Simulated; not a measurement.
The numbers below are computed, except where a source is named.
Correlation energies from several functionals, in hartree. Species: Mo+ [Kr] 4d5; Ra2+ [Rn]; Th4+ [Rn]. Code: a radial shooting solver on a logarithmic mesh with Libxc functionals. Model: non-relativistic Kohn-Sham, PBE, spin-polarised, spherical densities, point nucleus. Every spin shell is full or empty, so the densities are truly spherical. Functionals are evaluated on that one density, not self-consistently.

| functional | Mo+ | Ra2+ | Th4+ |
|---|---|---|---|
| PW92 | -3.7982 | -9.1254 | -9.2452 |
| VWN5 | -3.8159 | -9.1615 | -9.2817 |
| PZ | -3.7909 | -9.1364 | -9.2568 |
| Chachiyo | -3.7422 | -9.0294 | -9.1502 |
| PBE | -2.0738 | -5.3955 | -5.4547 |
| LYP | -1.9984 | -4.7184 | -4.7584 |
| P86 | -2.3496 | -6.0623 | -6.1309 |
| PW91 | -2.2471 | -5.7867 | -5.8543 |
| AM05 | -3.5275 | -8.6126 | -8.7299 |
| OP (B88) | -1.9312 | -4.6355 | -4.6813 |
| TPSS | -2.0730 | -5.3931 | -5.4523 |
| revTPSS | -2.0996 | -5.4366 | -5.4942 |
| SCAN | -2.0717 | -5.4160 | -5.4774 |
| r2SCAN | -2.0865 | -5.4371 | -5.4988 |
| Tao-Mo | -1.9923 | -5.2781 | -5.3392 |

Cost: 3 timed runs behind this took 0.3 to 0.45 s of wall time each, on one thread of Arm Neoverse N1. The hosts were shared with other jobs.
